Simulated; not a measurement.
Values are calculated unless marked as measured or tabulated.
All-electron atom: Rf4+ in [Rn] 5f14.

Level of theory: scalar-relativistic Kohn-Sham, BLYP, spin-polarised, spherical densities, finite nucleus; Fermi nuclear charge, rms radius 5.95 fm (estimated from 0.836 A^(1/3) + 0.57 fm) (a radial shooting solver on a logarithmic mesh with Libxc functionals).

Energy parts (Ry):
total: -76919.1475
kinetic: 96205.6055
electron-nucleus: -199711.2766
Hartree: 27772.3381
exchange-correlation: -1185.8144

Orbitals (lengths in bohr, moments of r in powers of bohr; <r^-3> diverges for s and p1/2):
orbital  occ.  eigenvalue (Ry)   <1/r>       <r^4>  <r^-3>
1s          2        -11590.44   156.3   9.864e-08       -
2s          2        -2279.980   36.93  0.00001262       -
2p          6        -1797.313   28.36  0.00001337   81680
3s          2        -599.5535   13.40   0.0004447       -
3p          6        -469.1165   11.05   0.0005947   20820
3d         10        -376.9485   10.07   0.0004696    2028
4s          2        -165.4271   5.875    0.008483       -
4p          6        -123.0599   4.963     0.01275    5831
4d         10        -87.93348   4.466     0.01556   529.8
4f         14        -53.33931   4.123     0.01512   123.3
5s          2        -41.33700   2.745      0.1323       -
5p          6        -27.57100   2.303      0.2309    1559
5d         10        -15.29711   1.943      0.4312   120.5
5f         14         -4.11842   1.415       2.048   16.51
6s          2         -8.50922   1.176       2.960       -
6p          6         -5.24321  0.9065       7.628   251.0

The highest occupied level is 5f at -56.034 eV. The electron density at the nucleus is 1.952e+07 e/bohr^3 (large components only). The density falls to 0.001 e/bohr^3 at r = 3.06 bohr. For comparison, the ionisation energy in NIST's Atomic Spectra Database is 64 eV (theoretical). In exact Kohn-Sham theory the highest level is minus the ionisation energy, but local and semilocal functionals leave it too shallow, through self-interaction and a potential that decays too fast; potentials with the right tail come closer. Summed over all electrons, <r^2> = 42.85 bohr^2, which gives a Langevin (diamagnetic) susceptibility term of -33.9 x 10^-6 cm^3/mol.

Beside tabulated values, note that scalar-relativistic runs lack spin-orbit coupling.

Cost: the run behind this needed 0.34 s of wall time on one thread (processor not recorded).
